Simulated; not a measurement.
Input (CCSD(T,full)/cc-pwCVTZ):
A basis named .json is the Basis Set Exchange file of that set.

Input:
```yaml
crystal:
  periodic: [false, false, false]
  atoms:
    - {symbol: C, position_ang: [-2.30089086, -0.22615182, 0.00619749]}
    - {symbol: C, position_ang: [-1.03523567, 0.27814436, 0.09106989]}
    - {symbol: C, position_ang: [0.11819520, -0.48604369, -0.11596630]}
    - {symbol: C, position_ang: [1.40839242, 0.04900140, -0.02457503]}
    - {symbol: N, position_ang: [2.48030890, 0.48443528, 0.04924190]}
    - {symbol: H, position_ang: [-3.16585840, 0.39907741, 0.17357635]}
    - {symbol: H, position_ang: [-2.47526605, -1.26801292, -0.23146078]}
    - {symbol: H, position_ang: [-0.90183162, 1.32716992, 0.33143923]}
    - {symbol: H, position_ang: [0.03802727, -1.53898281, -0.35860442]}
basis:
  gaussian:
    orbitals: cc-pwCVTZ.json
magnetization: {spin_polarized: true, initial_magnetization: 1}
correlation: {method: ccsd_t, frozen_orbitals: {C: 0, H: 0, N: 0}}
```

Output:

```
Functional definition: HF
integrals: 3.28 GiB planned
1592 factors; integrals over basis functions are off by at most 9.2e-4 eV
mean field: 1.25 GiB planned
mean field evaluation 1: about -5663.6716 eV, gradient 2.5e1 eV
mean field evaluation 2: about -5663.6773 eV, gradient 2.5e1 eV
mean field evaluation 4: about -5667.2286 eV, gradient 5.2e0 eV
mean field evaluation 8: about -5667.6521 eV, gradient 5.1e-1 eV
mean field evaluation 16: about -5667.6794 eV, gradient 7.3e-5 eV
mean field evaluation 32: about -5661.7392 eV, gradient 6.3e0 eV
mean field evaluation 64: about -5661.8370 eV, gradient 3.3e-1 eV
mean field -5667.67941227 eV, -208.2833767099 hartree, gradient 1.7e-6 eV, S^2 1.100530; 2 other end points of the search recorded, 0 dependent functions left out
reference -5667.67941227 eV, -208.2833767099 hartree; 18, 17 occupied and 253, 254 virtual orbitals, 1592 factors
second order -27.38779344 eV of doubles, -0.00000000 eV of singles
coupled cluster: 6.55 GiB planned
cycle   1  -27.80190027 eV  change   -4.1e-1 eV  update   1.3e-1
cycle   2  -28.59482068 eV  change   -7.9e-1 eV  update   5.2e-2
cycle   3  -28.87878693 eV  change   -2.8e-1 eV  update   3.9e-2
cycle   4  -28.89315977 eV  change   -1.4e-2 eV  update   1.7e-2
cycle   5  -28.89906613 eV  change   -5.9e-3 eV  update   6.9e-3
cycle   6  -28.90261926 eV  change   -3.6e-3 eV  update   2.5e-3
cycle   7  -28.90281497 eV  change   -2.0e-4 eV  update   9.9e-4
cycle   8  -28.90266923 eV  change    1.5e-4 eV  update   4.8e-4
cycle   9  -28.90279344 eV  change   -1.2e-4 eV  update   2.1e-4
cycle  10  -28.90272562 eV  change    6.8e-5 eV  update   1.0e-4
cycle  11  -28.90282035 eV  change   -9.5e-5 eV  update   5.1e-5
cycle  12  -28.90282319 eV  change   -2.8e-6 eV  update   2.6e-5
coupled cluster: 6.66 GiB planned
perturbative correction -1.18392139 eV, -0.0435083085 hartree
Total energy: -5697.76615685 eV, -209.3890441797 hartree
```

It need not be the lowest isomer of its formula.

The determinant is spin-contaminated: <S^2> is 1.10 against 0.75 for a pure state.
